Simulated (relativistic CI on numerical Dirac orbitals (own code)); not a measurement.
Radial Dirac CI calculation of Cs IV.

Command:

```sh
python run_levels.py task.json out
```

Input:

```
atom Cs  Z=55  charge=3  electrons=52
nucleus A=133  rms_radius_fm=4.8041
hamiltonian dirac-coulomb  breit=off  qed=on  c_scale=1
orbitals kli  potential=per-configuration
slater_scale 1
correlation none
mixing on
grid step=0.0125 r_max=50.3
scf mixing=0.4 start=green max_iterations=30 tolerance=2e-08 node_fill=0.01
configurations
  [Kr] 4d10 5s2 5p4
end
```

Output:

```
SCF 1: [Kr] 4d10 5s2 5p4
 iter      energy (Ha)   residual   last orbital (Ha)
    1     -7766.626240   2.10e+00     -2.31703
    2     -7782.190592   8.04e-01     -1.79010
    3     -7784.484168   1.52e-01     -1.59942
    4     -7784.552350   5.44e-02     -1.63269
    5     -7784.563823   1.37e-02     -1.61844
    6     -7784.564571   3.69e-03     -1.61187
    7     -7784.564526   3.10e-04     -1.61382
    8     -7784.564539   8.57e-05     -1.61385
    9     -7784.564541   5.47e-06     -1.61380
   10     -7784.564541   2.54e-07     -1.61380
   11     -7784.564541   4.67e-09     -1.61380
orbital energies (Ha): 4s -9.3625  4p1/2 -7.5303  4p3/2 -7.0286  4d3/2 -4.0485  4d5/2 -3.9650  5s -2.1608  5p1/2 -1.6848  5p3/2 -1.6138
configuration averages (Ha): Dirac-Coulomb, Breit, QED
  5p4                          -7784.564541    0.000000    4.098898
levels: no., configuration, term, J, E (cm-1), weight
   1 5p4                    3P   2                0.0  0.89
   2 5p4                    3P   0            10805.7  0.81
   3 5p4                    3P   1            12827.2  1.00
   4 5p4                    1D   2            23530.1  0.89
   5 5p4                    1S   0            48242.4  0.81
lowest total energy -7780.531005 Ha
end: converged
```

Against the reference input this run has: iteration limit 30, node fill of the KLI weights 0.01, Breit term off. The reference run ends at -7774.383200 Ha with Breit and QED terms.

With so few configurations and no correlation, terms lie too far apart (by 10 to 50 % or more near neutrality), their order can be wrong, and levels of other configurations are missing.

Run time about 0.087 s of CPU on one thread of Neoverse-V1 (shared host).
